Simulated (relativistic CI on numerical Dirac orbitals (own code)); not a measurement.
# Pu5+: 5f valence photoemission

Computed with this model: Dirac-Coulomb-Breit CI, orbitals from a KLI potential per configuration, a model potential for QED, valence Slater integrals scaled by 0.8, multiplet model of photoemission in the sudden approximation; configurations [Rn] 5f3 → [Rn] 5f2; 300 K; Lorentzian 0.2 eV and Gaussian 0.3 eV FWHM. Energies are those of the free ion, without screening or charge transfer. The energies are binding energies and can lie tens of eV above those of solids. S is read from ⟨S²⟩ = S(S + 1).

Computed curve for free ion, scaled to 100 at the maximum (points under 2 are left out and the grid is thinned):

| Energy (eV) | Intensity |
| --- | --- |
| 65.5 | 2.3 |
| 65.6 | 2.8 |
| 65.7 | 3.7 |
| 65.8 | 5.0 |
| 65.9 | 7.2 |
| 66.0 | 11.5 |
| 66.1 | 21.0 |
| 66.2 | 40.8 |
| 66.3 | 72.1 |
| 66.4 | 99.7 |
| 66.5 | 100.0 |
| 66.6 | 73.0 |
| 66.7 | 42.5 |
| 66.8 | 24.2 |
| 66.9 | 18.0 |
| 67.0 | 20.1 |
| 67.1 | 27.2 |
| 67.2 | 33.0 |
| 67.3 | 31.2 |
| 67.4 | 23.6 |
| 67.5 | 16.5 |
| 67.6 | 11.9 |
| 67.7 | 8.5 |
| 67.8 | 5.8 |
| 67.9 | 4.3 |
| 68.0 | 3.8 |
| 68.1 | 3.4 |
| 68.2 | 2.8 |
| 68.3 | 2.1 |

The ground state has S = 1.36, and the centroid lies at 66.68 eV.
